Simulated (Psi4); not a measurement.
Someone meant to run R2SCAN/STO-3G (Psi4) on Br4Sn (SMILES [Br][Sn]([Br])([Br])[Br]), singlet, geometry from GFN2-xTB (such geometries of metal compounds can be far from the true shape) (all electrons, no relativity).

Input for Psi4:
```
memory 2 GB

molecule mol {
0 1
Br   -0.911861    2.255196   -0.770926
Sn   -0.000000    0.000000    0.000000
Br   -1.756461   -1.808170   -0.396347
Br    0.557732    0.113383    2.487530
Br    2.110590   -0.560409   -1.320257
units bohr
}

set {
  basis sto-3g
  reference rks
  scf_type pk
}

energy('r2scan')
print_variables()
```

Output, abridged:

```
   => Loading Basis Set <=

    Name: STO-3G
    Role: ORBITAL
    Keyword: BASIS

         ---------------------------------------------------------
                                   SCF
               by Justin Turney, Rob Parrish, Andy Simmonett
                          and Daniel G. A. Smith
                              RKS Reference
         ---------------------------------------------------------

  ==> Geometry <==

    Molecular point group: c1
    Full point group: C1

    Geometry (in Bohr), charge = 0, multiplicity = 1:

       Center              X                  Y                   Z               Mass
    ------------   -----------------  -----------------  -----------------  -----------------
         BR          -0.911861000000     2.255196000000    -0.770926000000    78.918337600000
         SN           0.000000000000    -0.000000000000     0.000000000000   119.902201630000
         BR          -1.756461000000    -1.808170000000    -0.396347000000    78.918337600000
         BR           0.557732000000     0.113383000000     2.487530000000    78.918337600000
         BR           2.110590000000    -0.560409000000    -1.320257000000    78.918337600000

  Running in c1 symmetry.

  Rotational constants: A =      0.04393  B =      0.04393  C =      0.04393 [cm^-1]
  Rotational constants: A =   1316.95885  B =   1316.95864  C =   1316.95854 [MHz]
  Nuclear repulsion = 4506.975288935243043

  Charge       = 0
  Multiplicity = 1
  Electrons    = 190
  Nalpha       = 95
  Nbeta        = 95

  ==> Algorithm <==

  SCF Algorithm Type is PK.
  DIIS enabled.
  MOM disabled.
  Fractional occupation disabled.
  Guess Type is SAD.
  Energy threshold   = 1.00e-06
  Density threshold  = 1.00e-06
  Integral threshold = 1.00e-12

  ==> Primary Basis <==

  Basis Set: STO-3G
    Blend: STO-3G
    Number of shells: 43
    Number of basis functions: 99
    Number of Cartesian functions: 105
    Spherical Harmonics?: true
    Max angular momentum: 2

  ==> DFT Potential <==

   => LibXC <=

    Version 7.1.2
    S. Lehtola, C. Steigemann, M. J. T. Oliveira, and M. A. L. Marques,  SoftwareX 7, 1–5 (2018) (10.1016/j.softx.2017.11.002)

   => Composite Functional: R2SCAN <=

    r2SCAN Meta-GGA XC Functional  (0.1021/acs.jpclett.0c02405)
    J. W. Furness, A. D. Kaplan, J. Ning, J. P. Perdew, J. Sun  J. Phys. Chem. Lett.  11, 8208–8215, 2020

    Deriv               =              1
    GGA                 =           TRUE
[...]

   @RKS iter SAD: -16162.88294175398369   -1.61629e+04   0.00000e+00
   @RKS iter   1: -16140.40027268991435    2.24827e+01   3.02823e-03 DIIS/ADIIS
   @RKS iter   2: -16140.44590308106672   -4.56304e-02   2.13238e-04 DIIS/ADIIS
   @RKS iter   3: -16140.44623090701862   -3.27826e-04   2.59161e-05 DIIS
   @RKS iter   4: -16140.44623529429373   -4.38728e-06   2.03671e-07 DIIS
   @RKS iter   5: -16140.44623529448290   -1.89175e-10   3.23646e-09 DIIS
  Energy and wave function converged.

  ==> Post-Iterations <==

   Electrons on quadrature grid:
      Ntotal   =  190.0002133081 ; deviation = 2.133e-04

    Orbital Energies [Eh]
    ---------------------

    Doubly Occupied:

[...]
    Virtual:

[...]
      99A      0.682274

    Final Occupation by Irrep:
              A
    DOCC [    95 ]
    NA   [    95 ]
    NB   [    95 ]

  @RKS Final Energy: -16140.44623529448290

   => Energetics <=

    Nuclear Repulsion Energy =           4506.9752889352430429
    One-Electron Energy =              -31379.3245388470677426
    Two-Electron Energy =               11264.2880351484927814
    DFT Exchange-Correlation Energy =    -532.3850205311498485
    Empirical Dispersion Energy =           0.0000000000000000
    VV10 Nonlocal Energy =                  0.0000000000000000
    Total Energy =                     -16140.4462352944829036

Computation Completed

Properties will be evaluated at   0.000000,   0.000000,   0.000000 [a0]

Properties computed using the SCF density matrix

 Multipole Moments:

 ------------------------------------------------------------------------------------
     Multipole            Electronic (a.u.)      Nuclear  (a.u.)        Total (a.u.)
 ------------------------------------------------------------------------------------

 L = 1.  Multiply by 2.5417464519 to convert [e a0] to [Debye]
 Dipole X            :         -0.0000086            0.0000000           -0.0000086
 Dipole Y            :          0.0000631           -0.0000000            0.0000631
 Dipole Z            :          0.0000923            0.0000000            0.0000923
 Magnitude           :                                                    0.0001121

 ------------------------------------------------------------------------------------

  Variable Map:
  ----------------------------------------------------------------------------
[...]
  Array Variable Map:
  ----------------------------------------------------------------------------
[...]
[...]
```

**Question.** Diagnose this run.

**Answer.** Units bohr was typed over coordinates in ångström. The run ends without an error, but with the wrong result: -16140.44624 Eh against -16150.12616 Eh for the correct input (9.68 Eh). Signs: nuclear repulsion 4506.98 Eh in place of 2384.99 Eh. Mend: drop the line.
```diff
-units bohr
 }
```
